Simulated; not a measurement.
input.yaml

```yaml
crystal:
  lattice:
    - [7.53, 0.0, 0.0]
    - [-3.765, 6.521171, 0.0]
    - [0.0, 0.0, 11.0]
  atoms:
    - { symbol: B, position: [0.0, 0.0, 0.0909091] }
    - { symbol: "N", position: [0.2222222, 0.1111111, 0.0909091] }
    - { symbol: B, position: [0.0, 0.3333333, 0.0909091] }
    - { symbol: "N", position: [0.2222222, 0.4444444, 0.0909091] }
    - { symbol: B, position: [0.0, 0.6666667, 0.0909091] }
    - { symbol: "N", position: [0.2222222, 0.7777778, 0.0909091] }
    - { symbol: B, position: [0.3333333, 0.0, 0.0909091] }
    - { symbol: "N", position: [0.5555556, 0.1111111, 0.0909091] }
    - { symbol: B, position: [0.3333333, 0.3333333, 0.0909091] }
    - { symbol: "N", position: [0.5555556, 0.4444444, 0.0909091] }
    - { symbol: B, position: [0.3333333, 0.6666667, 0.0909091] }
    - { symbol: "N", position: [0.5555556, 0.7777778, 0.0909091] }
    - { symbol: B, position: [0.6666667, 0.0, 0.0909091] }
    - { symbol: "N", position: [0.8888889, 0.1111111, 0.0909091] }
    - { symbol: B, position: [0.6666667, 0.3333333, 0.0909091] }
    - { symbol: "N", position: [0.8888889, 0.4444444, 0.0909091] }
    - { symbol: B, position: [0.6666667, 0.6666667, 0.0909091] }
    - { symbol: "N", position: [0.8888889, 0.7777778, 0.0909091] }
    - { symbol: C, position: [0.8479168, 0.4761957, 0.2209091] }
    - { symbol: O, position: [0.8479168, 0.4761957, 0.3263636] }
basis:
  ecutwfc: 420.0
kpoints:
  mp_grid: { grid: [2, 2, 1] }
hamiltonian:
  xc: pbe
scf:
  occupations: { method: fermi_dirac, width: 0.02 }
  lower_state_search: "off"
relax:
  f_tol: 0.03
  max_steps: 60
  adjacent_minimum: "off"
```

Run as:

```bash
$ dft run input.yaml --threads 1 --pin off --max-ram 3072MiB --backend cpu --events-out ev --progress --plain --runs-dir out
```

Hardware: 1 thread of Intel(R) Xeon(R) Platinum 8488C (Sapphire Rapids), with other jobs on the host.

Task: Roughly how long does this run take, and how much memory?

Result: 100 s, with a peak of 0.72 GiB, for 22 ionic steps.
